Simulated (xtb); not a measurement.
Input for xtb:
```
$ xtb mol.xyz --gfn 2 --chrg -1 --uhf 1 --alpb thf --json

# file mol.xyz
17

C     -0.18628611    -1.92257854    -1.31585367
Ge    -0.04310753     0.11793310    -0.29813758
C      0.04327048     2.31383916     0.32673790
C     -1.37936622    -0.38228772     1.16976313
C      1.65483068    -0.37132498     0.73538698
H     -1.14334550    -2.03132044    -1.82015718
H     -0.09247176    -2.70019536    -0.56464315
H      0.60895256    -2.03958462    -2.04793934
H      0.21284443     2.37088112     1.39715706
H     -0.89216839     2.81440344     0.08917968
H      0.85304361     2.82552521    -0.18761060
H     -2.41225755    -0.24277892     0.84957366
H     -1.26937828    -1.42571518     1.45829435
H     -1.23161890     0.22796698     2.05844812
H      1.67131249    -1.43087593     0.98253315
H      2.55884440    -0.15825181     0.16424119
H      1.72099073     0.19019873     1.66511944
```

Q: What partial charges in atom order does GFN2-xTB with ALPB(thf) (xtb) give?

A: C1 -0.16, Ge2 0.09, C3 -0.16, C4 -0.14, C5 -0.14, H6 -0.04, H7 -0.04, H8 -0.04, H9 -0.04, H10 -0.04, H11 -0.04, H12 -0.04, H13 -0.04, H14 -0.04, H15 -0.04, H16 -0.04, H17 -0.04

Q: What total energy does GFN2-xTB with ALPB(thf) give?

A: -16.772107 Ha
